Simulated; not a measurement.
Which is lower?

Two relaxed structures of C₂H₅BO, closed shell (PBE0-D4/def2-TZVP; forces vanish, vibrations not checked).

A:

```xyz
9
angstrom
B -0.9868 -0.1264 -0.3933
C 0.3898 -0.2480 0.3237
C 0.6623 -1.3122 1.0815
O -0.8561 1.2247 -1.1495
H -1.6254 1.4911 -1.6598
H -0.1036 1.8686 -1.1767
H 1.1720 0.5230 0.2325
H -0.0798 -2.0960 1.1998
H 1.6076 -1.4434 1.6006
```

B:

```
9
angstrom
B -0.2699 0.9844 -0.7475
C 1.3120 0.9366 -0.6582
C 0.8889 -0.0337 0.0432
O -1.1062 -1.8744 1.3291
H -1.2376 0.4182 -0.3620
H -0.4471 1.9330 -1.4536
H 1.9779 1.6236 -1.1425
H -0.7373 -2.5583 1.8906
H -0.3402 -1.3820 0.9920
```

Program: an electronic-structure code. Basis: def2-TZVPP. Cores are frozen in the correlated methods. B3LYP uses VWN-RPA correlation.

Task: Which structure is lower at CCSD(T), and by how much? (An estimate is asked for; the value comes from the calculation.)

Result: By the calculation: B, by 0.236 eV (electronic energy, against the other). By their contacts, A is C₂H₅BO ([CH2][CH][B][OH2]) and B is a complex of C₂H₃B ([BH2]1[C][CH]1) + H₂O.

All methods give the same order:

```json
{"method": "PBE-D4", "E(B) − E(A) (eV)": "-0.217"}
{"method": "r2SCAN-D4", "E(B) − E(A) (eV)": "-0.318"}
{"method": "PBE0-D4", "E(B) − E(A) (eV)": "-0.228"}
{"method": "B3LYP-D4", "E(B) − E(A) (eV)": "-0.219"}
{"method": "wB97M-V", "E(B) − E(A) (eV)": "-0.306"}
{"method": "HF", "E(B) − E(A) (eV)": "-0.303"}
{"method": "MP2", "E(B) − E(A) (eV)": "-0.392"}
{"method": "CCSD", "E(B) − E(A) (eV)": "-0.223"}
{"method": "CCSD(T)", "E(B) − E(A) (eV)": "-0.236"}
```

No T1 diagnostic of these runs exceeds 0.016. The restricted Hartree–Fock reference is unstable towards an unrestricted one at one or more of these structures.

Labels in which every atom is bracketed show which atoms are joined, not bond orders.

For scale, one of the runs: CCSD(T)/def2-TZVPP, 194 basis functions, launched by `dft run in.yaml --threads 2 --pin off --events-out ev --progress --plain --max-ram 4352MiB`. Hardware: 2 CPU threads of an Arm Neoverse V1, shared host. Wall time 67 s; peak host memory 2.3 GiB.
